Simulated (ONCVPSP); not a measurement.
# Transferability test, ONCV potential for chromium

* Element: chromium
* Generator: ONCVPSP 4.0.1
* Type: optimised norm-conserving Vanderbilt (ONCV)
* Functional: PBEsol
* Relativity: scalar-relativistic
* Frozen core: [Ne]
* Valence charge: 14
* Reference configuration: 3s2 3p6 3d5 4s1
* Partial waves: 3s+4s: rc 1.25 bohr, ncon 4, nbas 8, qcut 10.3 1/bohr, 3 projectors, debl 2 Ha; 3p: rc 1.10 bohr, ncon 4, nbas 7, qcut 15.9 1/bohr, 2 projectors, debl 1.1 Ha; 3d: rc 1.50 bohr, ncon 4, nbas 9, qcut 8.9 1/bohr, 2 projectors, debl 1.1 Ha
* Local potential: polynomial inside 1.05 bohr (lpopt 3, dvloc0 4 Ha)
* Core correction: Teter function, fcfact 4.75, rcfact 1.45

In the p channel the program set the typed energies aside and used -1.666, 0.250 Ha.

Energies are relative to the spin-unpolarised reference configuration 3s2 3p6 3d5 4s1; without spin polarisation the order of configurations can differ from experiment. Not all tests gave a result: 1 of 4 tests not solved or not reliable.

| valence configuration | charge | ΔE all-electron (eV) | error AE − PS (meV) |
| --- | --- | --- | --- |
| 3s2 3p6 3d5 4s0 | +1 | 6.874 | +2.6 |
| 3s2 3p6 3d4 4s0 | +2 | 22.888 | +2.0 |
| 3s1 3p6 3d5 4s1 | +1 | 80.041 | -129 |

Timing: the ONCVPSP run behind this took 3.8 s of wall time on one thread (processor not recorded).
